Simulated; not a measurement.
Predict a relaxed structure of Ti(OtBu)Cl3 (C4H9Cl3OTi), charge 0, singlet, at PBE-D4/def2-SVP.


```xyz
18

Ti    1.2893    1.5188   -1.6073
O     0.1832    0.3935   -0.8924
C    -0.3377   -0.3476    0.2355
C    -0.1546    0.5290    1.4804
C    -1.8162   -0.6158   -0.0605
C     0.4757   -1.6423    0.3266
H    -0.5659    0.0159    2.3723
H     0.9203    0.7329    1.6564
H    -0.6784    1.4972    1.3567
H    -2.3712    0.3364   -0.1713
H    -2.2690   -1.1915    0.7709
H    -1.9290   -1.2002   -0.9946
H     1.5525   -1.4120    0.4470
H     0.3460   -2.2506   -0.5901
H     0.1415   -2.2416    1.1966
Cl    1.3007    1.2638   -3.7937
Cl    3.2565    1.0722   -0.7194
Cl    0.6564    3.5420   -1.0129
```
The metal has 4 neighbours: O 1.73 Å, Cl 2.20 Å, Cl 2.20 Å, Cl 2.20 Å. This is one stationary point.

Timing: the PBE-D4/def2-SVP relaxation behind this (18 atoms in its input) needed 20 s on one NVIDIA H100 GPU, with 2 threads of AMD EPYC 7R13. The host and GPU were shared with other jobs. The program was a development build.
